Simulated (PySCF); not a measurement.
A PySCF script (with the pyscf-properties extension) for the NMR shieldings of SMILES CC[Si@@H](C#N)CCCl, C5H10ClNSi, on a GFN2-xTB geometry:

```python
import basis_set_exchange as bse
import numpy as np
from pyscf import gto, dft
from pyscf.prop import nmr

atoms = """
C    -2.405213   -0.053015    0.533730
C    -1.716170   -0.403276   -0.783565
Si    0.103030    0.155988   -0.877878
C     0.150873    1.953431   -0.348966
N     0.182477    3.044706   -0.001667
C     1.178612   -0.756186    0.413926
C     2.562964   -0.156261    0.564071
Cl    3.424448   -0.165341   -0.997179
H    -1.925301   -0.555061    1.371010
H    -3.449780   -0.358410    0.511900
H    -2.369092    1.019500    0.712625
H    -1.778325   -1.480897   -0.944991
H    -2.267058    0.060955   -1.602488
H     0.631370    0.075147   -2.239795
H     1.272595   -1.807386    0.137341
H     0.701989   -0.728940    1.396380
H     2.513015    0.885345    0.882521
H     3.180805   -0.723981    1.261369
"""
names = dict.fromkeys(["C", "Si", "N", "Cl", "H"], "pcSseg-1")
basis = {el: gto.basis.parse(bse.get_basis(n, elements=[el], fmt="nwchem")) for el, n in names.items()}
mol = gto.M(atom=atoms, basis=basis, charge=0, verbose=0)
mf = dft.RKS(mol, xc="PBE0")
mf.grids.level = 2
mf.grids.alignment = dft.numint.BLKSIZE   # the property module wants whole blocks of grid points
mf.conv_tol = 1e-9
mf.kernel()

calc = nmr.RKS(mf)   # GIAO
C = mf.mo_coeff
Co = C[:, mf.mo_occ > 0]
resp = mf.gen_response(singlet=True, hermi=2)
def vind(x):   # induced exchange potential for any number of trial vectors
    d = np.einsum("pi,xij,qj->xpq", C, 2 * x.reshape(-1, C.shape[1], Co.shape[1]), Co, optimize=True)
    return np.einsum("xpq,pi,qj->xij", resp(d - d.transpose(0, 2, 1)), C, Co, optimize=True).ravel()
mo1, _ = nmr.rhf.solve_mo1(calc, with_cphf=vind)
sigma = calc.kernel(mo1)
for i, s in enumerate(sigma):   # ppm
    w = np.linalg.eigvalsh((s + s.T) / 2)
    print("%2d %-2s iso %8.1f  s11 %8.1f  s22 %8.1f  s33 %8.1f" % (i, mol.atom_pure_symbol(i), w.mean(), *w))
```

Problem. Give the expected output.

Solution. 
```
 0 C  iso    176.5  s11    170.5  s22    171.8  s33    187.3
 1 C  iso    179.6  s11    176.8  s22    177.7  s33    184.3
 2 Si iso    384.1  s11    348.1  s22    377.9  s33    426.2
 3 C  iso     62.2  s11    -51.8  s22    -49.6  s33    288.1
 4 N  iso    -97.4  s11   -300.2  s22   -291.9  s33    299.8
 5 C  iso    167.3  s11    155.1  s22    160.2  s33    186.4
 6 C  iso    139.2  s11    110.2  s22    137.2  s33    170.1
 7 Cl iso    837.3  s11    667.6  s22    798.6  s33   1045.8
 8 H  iso     30.8  s11     25.8  s22     30.4  s33     36.3
 9 H  iso     30.2  s11     24.9  s22     27.4  s33     38.4
10 H  iso     30.3  s11     25.3  s22     29.7  s33     35.9
11 H  iso     31.0  s11     26.6  s22     28.8  s33     37.6
12 H  iso     30.7  s11     25.7  s22     28.6  s33     37.8
13 H  iso     26.7  s11     22.6  s22     26.6  s33     30.8
14 H  iso     30.5  s11     25.6  s22     30.0  s33     35.9
15 H  iso     30.3  s11     24.7  s22     29.3  s33     37.1
16 H  iso     27.7  s11     23.3  s22     26.9  s33     32.9
17 H  iso     27.6  s11     20.9  s22     27.3  s33     34.7
```

These numbers come from an equivalent density-fitted implementation of the same equations, which agrees with the script to about 0.01 ppm for H and up to a few tenths of a ppm for heavy atoms, so last digits may differ.

Problem. Turn these shieldings into chemical shifts. Shifts are taken against calculated references (same method and geometry level): 13C (186.93 ppm) and 29Si (349.16 ppm) and 1H (31.72 ppm) vs TMS; 15N (267.73 ppm) vs NH3; HCl for 35Cl (949.78 ppm).

Solution. Averaging equivalent atoms: C 3: 124.7; C 6: 47.8; C 5: 19.7; C 0: 10.4; C 1: 7.3; Si 2: -34.9; N 4: 365.2; Cl 7: 112; H 13: 5.06; H 17: 4.07; H 16: 4.03; H 15: 1.37; H 8/9/10: 1.26; H 14: 1.25; H 12: 1.00; H 11: 0.68 ppm. Experimental scales use liquid or dissolved standards, which lie at an offset from isolated NH3 (liquid NH3: subtract about 20 ppm). Unscaled 15N shifts of sp2 nitrogen come out 20 to 40 ppm too high even then.

Size and cost of the density-fitted run: 200 basis functions, 63 s wall time on 1 thread of an Arm Neoverse N1, shared host; peak memory 0.9 GiB.
